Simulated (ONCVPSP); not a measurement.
## Transferability test, ONCV potential for cobalt

ONCVPSP 4.0.1 input, shortened (lines: element, Z, core and valence counts, functional; n l f; lmax; l rc ep ncon nbas qcut; lloc lpopt rc5 dvloc0; l nproj debl; icmod fcfact rcfact), PBE, scalar-relativistic:

```
  Co 27.00    4    4        4      upf
    1    0    2.00
    2    0    2.00
    2    1    6.00
    3    0    2.00
    3    1    6.00
    3    2    7.00
    4    0    1.75
    4    1    0.25
    3
    0    2.35    0.00    4    8    3.60
    1    1.60    0.00    4    8    8.50
    2    1.60    0.00    4    9   10.60
    3    1.90    0.10    5    9    5.20
    4    5    1.55    0.00
    0    2    0.30
    1    2    1.20
    2    2    2.10
    3    3    1.90
    3    2.00    1.40
```

Energies are relative to the spin-unpolarised reference configuration 3p6 3d7 4s1.75 4p0.25; without spin polarisation the order of configurations can differ from experiment. Not all tests gave a result: 1 of 4 tests not solved or not reliable.

```json
{"valence configuration": "3p6 3d7 4s2 4p0", "charge": "0", "ΔE all-electron (eV)": "-1.057", "error AE − PS (meV)": "-0.1"}
{"valence configuration": "3p6 3d7 4s1 4p0", "charge": "+1", "ΔE all-electron (eV)": "7.973", "error AE − PS (meV)": "-2.1"}
{"valence configuration": "3p6 3d7 4s0 4p1", "charge": "+1", "ΔE all-electron (eV)": "13.342", "error AE − PS (meV)": "-18"}
```

Levels in the configuration 3p6 3d7 4s1 4p0:

| level | all-electron (eV) | pseudo (eV) |
| --- | --- | --- |
| 3p | -74.471 | -74.426 |
| 3d | -16.959 | -16.946 |
| 4s | -12.763 | -12.768 |

Note: no bound ghost flagged; GHOST(+) flagged for s at 39.8 eV, f at 85.9 eV.

Cost: the ONCVPSP run behind this needed 5.1 s of wall time on one thread (processor not recorded).
